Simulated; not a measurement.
Species: Lu3+. Configuration: [Xe] 4f14. Method: non-relativistic Kohn-Sham, LDA (Slater exchange, Perdew-Wang correlation), spin-polarised, spherical densities, point nucleus; relativity is left out, which matters for an element this heavy; computed with a radial shooting solver on a logarithmic mesh with Libxc functionals.

Normalised radial functions P(r) = r R(r), r in bohr:

```
   r/bohr * 4d, o 4f (the largest magnitude, 1.5, reaches the edge; | marks zero, & curves that meet)
 0.002488                             &
 0.003292                             &
 0.004322                             &
 0.005718                             &
 0.007566                             &
  0.01001                             &
  0.01324                             &
  0.01739                             &
    0.023                             o*
  0.03044                             o *
  0.04027                             o   *
  0.05328                             o     *
   0.0705                             |o        *
  0.09254                             | o          *
   0.1224                             |   o           *
    0.162                             |      o     *
   0.2143                             |   *       o
   0.2836                   *         |                o
   0.3753      *                      |                    o
   0.4926  *                          |                     o
   0.6517       *                     |                  o
   0.8623                *            |              o
    1.141                        *    |         o
     1.51                            *|     o
    1.997                             *  o
    2.622                             *o
    3.469                             &
     4.59                             &
```

4d: eigenvalue -219.97 eV, 1 radial node at r = 0.233 bohr, <r> = 0.550 bohr, 90 % of the charge inside 0.827 bohr. 4f: eigenvalue -41.825 eV, 0 radial nodes, <r> = 0.688 bohr, 90 % of the charge inside 1.17 bohr.

Time and hardware: the calculation behind this took 0.36 s (wall time) on one thread (processor not recorded).
